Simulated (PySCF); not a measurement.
## ³¹P chemical shifts

Method: coordinates at the GFN2-xTB level, σ from GIAO-PBE0/pcSseg-1, in PySCF 2.14 (rapidly exchanging positions averaged, no solvent, one computed conformer, no relativistic terms).

Shieldings were converted by a linear fit to measured shifts: ³¹P: δ = 270.09 − 0.828σ (rms 18.1 ppm, 64 shifts vs H3PO4, solution or neat liquid). A few per cent of atoms miss by over 2 rms, more outside the fitted compound classes.

Question: Give the ³¹P shifts of `CP(C)(=S)CP`, `Cc1pcoc1C(C)C`, `C=C[P@]1(=O)CC=C(C)C1`, `C=CC[P@@](C)(=O)C#CC`.

Answer: 
```
                                   compound                                        environment  δ (ppm)
[CH3:1][P:2]([CH3:3])(=[S:4])[CH2:5][PH2:6]                    P2: phosphorus bonded to 3 C, S     22.4
[CH3:1][P:2]([CH3:3])(=[S:4])[CH2:5][PH2:6]                    P6: phosphorus bonded to C, 2 H   -166.7
                              Cc1pcoc1C(C)C     phosphorus bonded to 2 C, in a 5-membered ring    124.4
                      C=C[P@]1(=O)CC=C(C)C1  phosphorus bonded to 3 C, O, in a 5-membered ring     33.1
                       C=CC[P@@](C)(=O)C#CC                        phosphorus bonded to 3 C, O     -9.3
```

Question: Order these by ³¹P shift, lowest first.
A. C=CC1=C(C(C)C)[P@@H]1=O
B. COc1[pH]cc(C)c1C
C. C=C/C(OC)=P\C1CC1
D. Cc1oc(C(C)C)cp1
E. CC1=CC(C)=C(C)[P@H]1=O
F. C=C[C@@H]1C[P@]1(=O)C(=C)C

Answer: A (-103.8 ppm, phosphorus bonded to 2 C, O, H, in a 3-membered ring), B (-78.4 ppm, ring phosphorus), F (-48.2 ppm, phosphorus bonded to 3 C, O, in a 3-membered ring), E (7.6 ppm, phosphorus bonded to 2 C, O, H, in a 5-membered ring), D (111.1 ppm, phosphorus bonded to 2 C, in a 5-membered ring), C (147.1 ppm, phosphorus bonded to 2 C).

Run times: 10 timed runs behind this (PBE0/pcSseg-1 NMR shielding; inputs of 16 to 20 atoms) took 34 s to 1.9 min of wall time each (median 52 s), on one thread of various Arm Neoverse and Intel Xeon processors (where recorded). Some hosts were shared, so the times are rough.
